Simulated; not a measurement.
Polarisability of the nobelium ion No+, [Rn] 5f14 7s1, at imaginary frequency. Calculated with a radial shooting solver on a logarithmic mesh with Libxc functionals: scalar-relativistic Kohn-Sham, LB94 model potential, spin-polarised, spherical densities, finite nucleus; open shells are filled with parallel spins first (spin-orbit coupling, left out, can overturn this in heavy ions); Fermi nuclear charge, rms radius 5.9 fm (estimated from 0.836 A^(1/3) + 0.57 fm). Response by self-consistent Sternheimer equations with the Hartree and adiabatic LDA kernel, the relativistic mass of each level held fixed and spin-orbit coupling left out.

w (hartree)  alpha1(iw) (bohr^3)  alpha2(iw) (bohr^5)
0.00266                    33.01                439.3
0.0143                     32.90                435.0
0.0360                     32.27                412.5
0.0697                     30.43                356.6
0.118                      26.76                275.6
0.186                      21.54                197.8
0.280                      16.13                137.3
0.413                      11.68                92.40
0.605                      8.434                59.70
0.892                      6.060                36.92
1.35                       4.176                21.68
2.12                       2.612                11.69
3.59                       1.383                5.360
6.94                      0.5464                1.831
17.5                      0.1230               0.3501

Static values: alpha1 = 33.02 bohr^3 (4.893 angstrom^3; uncoupled 53.78), alpha2 = 439.5 bohr^5, alpha3 = 3582 bohr^7. C6 = 259.7, C8 = 12490, triple-dipole C9 = 5524 atomic units. One-pole (London) frequency 4 C6 / (3 alpha1^2) = 0.318 hartree, against 0.535 for minus the highest occupied eigenvalue.

Timing: the calculation behind this needed 2.2 s of wall time on one thread (processor not recorded).
